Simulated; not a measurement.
Consider the ligand exchange at the Si–N bond: `B[SiH2]N[SiH3]` + `C[S][Mg][OH]` → `C[S][Mg][O][SiH3]` + `B[SiH2]N`.

Program: an electronic-structure code. Geometries: PBE0-D4/def2-TZVP. ΔE: electronic, gas phase. CCSD(T)/CBS adds triple-zeta CCSD(T) − MP2 to the extrapolated MP2 energy (def2 sets, frozen cores). DFT in def2-TZVPP. B3LYP here is the variant with VWN-RPA as its local correlation; programs differ in this. HSE06 is defined as in plane-wave codes. For Mg outer-core shells are correlated without core-valence functions, which leaves a few kJ/mol of doubt a bond. Each species was taken in one conformer, which may not be the lowest.

`B[SiH2]N[SiH3]`:

```xyz
12

B    -2.504   -0.156    0.653
Si   -0.873   -0.133   -0.511
N     0.606   -0.159    0.390
Si    2.184    0.312   -0.126
H    -3.576    0.084    0.180
H    -2.473   -0.452    1.813
H    -1.035   -1.323   -1.414
H    -0.833    1.055   -1.409
H     0.554   -0.626    1.284
H     3.033   -0.835   -0.559
H     2.902    1.002    0.979
H     2.015    1.232   -1.280
```

`C[S][Mg][OH]`:

Cartesian coordinates in Å:
```
C -0.149 -1.182 1.286
S 1.328 -0.707 0.321
Mg 0.542 0.903 -1.093
O -0.097 2.167 -2.136
H 0.163 -1.961 1.981
H -0.542 -0.347 1.867
H -0.937 -1.589 0.653
H -0.308 2.715 -2.880
```

`C[S][Mg][O][SiH3]`:

Cartesian coordinates in Å:
```
C -2.811 0.882 1.250
S -1.281 0.803 2.246
Mg 0.296 0.118 0.752
O 1.526 -0.420 -0.430
Si 2.642 -0.904 -1.488
H -2.734 1.607 0.440
H -3.605 1.207 1.921
H -3.086 -0.092 0.846
H 2.292 -2.230 -2.078
H 2.780 0.066 -2.614
H 3.981 -1.038 -0.843
```

`B[SiH2]N`:

Cartesian coordinates in Å:
```
B -0.234 0.027 1.623
Si 0.492 -0.320 -0.210
N -0.323 0.613 -1.409
H -1.307 0.523 1.813
H 0.383 -0.317 2.589
H 0.387 -1.814 -0.369
H 1.947 -0.017 -0.318
H -0.022 0.583 -2.370
H -1.322 0.722 -1.350
```

| level | ΔE (kJ/mol) | difference from CCSD(T)/CBS |
| --- | --- | --- |
| LDA (SPW92) | -59.9 | 8.6 |
| revPBE-D4 | -59.2 | 9.3 |
| BLYP-D4 | -64.0 | 4.5 |
| r2SCAN-D4 | -67.8 | 0.7 |
| B97M-V | -73.0 | -4.5 |
| PBE0-D4 | -63.1 | 5.4 |
| B3LYP-D4 | -66.1 | 2.4 |
| r2SCANh-D4 | -67.8 | 0.7 |
| r2SCAN0-D4 | -67.9 | 0.6 |
| HSE06-D4 | -63.2 | 5.3 |
| BHLYP-D4 | -69.2 | -0.7 |
| CAM-B3LYP-D4 | -67.6 | 0.9 |
| ωB97X-V | -65.8 | 2.7 |
| ωB97M-V | -65.1 | 3.4 |
| B2PLYP | -70.3 | -1.8 |
| PBE-QIDH | -67.2 | 1.3 |
| PBE | -64.0 | 4.5 |
| revPBE | -65.7 | 2.8 |
| BLYP | -70.4 | -1.9 |
| r2SCAN | -68.6 | -0.1 |
| PBE0 | -66.0 | 2.5 |
| r2SCANh | -68.7 | -0.2 |
| r2SCAN0 | -68.9 | -0.4 |
| HSE06 | -65.9 | 2.6 |
| BHLYP | -73.8 | -5.3 |
| RPA@PBE/def2-TZVPP | -69.7 | -1.2 |
| HF/def2-SVP | -74.8 | -6.3 |
| MP2/def2-SVP | -65.2 | 3.3 |
| CCSD/def2-SVP | -66.9 | 1.6 |
| CCSD(T)/def2-SVP | -65.9 | 2.6 |
| HF/def2-TZVPP | -79.7 | -11.2 |
| MP2/def2-TZVPP | -66.7 | 1.8 |
| SCS-MP2/def2-TZVPP | -69.7 | -1.2 |
| CCSD/def2-TZVPP | -69.5 | -1.0 |
| HF/def2-QZVPP | -81.0 | -12.5 |
| MP2/def2-QZVPP | -67.3 | 1.2 |
| SCS-MP2/def2-QZVPP | -70.3 | -1.8 |
| HF/CBS(def2) | -81.2 | -12.7 |
| MP2/CBS(def2) | -67.0 | 1.5 |
| CCSD/CBS(def2) | -69.9 | -1.4 |
| CCSD(T)/CBS | -68.5 | 0 |

Largest T1 diagnostic among the species: 0.011.

The D4 term adds +5.1 kJ/mol with B3LYP and +2.8 kJ/mol with PBE0; it sums over pairs of atoms, weighted by their polarisabilities, and B3LYP, whose exchange is more repulsive, gets the larger term. From BLYP to BHLYP (50 % exact exchange), in def2-TZVPP and without D4, ΔE moves by −3.3 kJ/mol. Leaving LDA and LC-ωPBE aside and taking each functional with its dispersion term where it has one, the values spread over 13.8 kJ/mol, from B97M-V to revPBE-D4. LDA lies +4.1 kJ/mol from PBE without D4.

CCSD(T)/CBS has its own doubt, a few kJ/mol and more with outer-core shells, so smaller differences from it don't rank the levels.

Wall times of runs on species here (8 to 12 atoms): BLYP-D4/def2-TZVPP single point (4 runs), 1.9 to 3.7 s each on 2 to 4 threads; BHLYP-D4/def2-TZVPP single point (4 runs), 2.4 to 6.5 s each on 2 to 4 threads; CCSD(T)/def2-SVP single point (4 runs), 1.5 to 11 s each on 2 to 4 threads; r2SCAN-D4/def2-TZVPP single point (4 runs), 4.5 to 7.5 s each on 2 to 4 threads; wB97M-V/def2-TZVPP single point (4 runs), 9.5 to 21 s each on 2 to 4 threads; PBE0-D4/def2-TZVP vibrational analysis (4 runs), 73 s to 2.2 min each on 2 to 4 threads, plus one NVIDIA H100 GPU for one of the runs. They ran on AMD EPYC 7R13 or Arm Neoverse V1 (where recorded). Some hosts and some GPUs were shared with other jobs. The program was a development build.
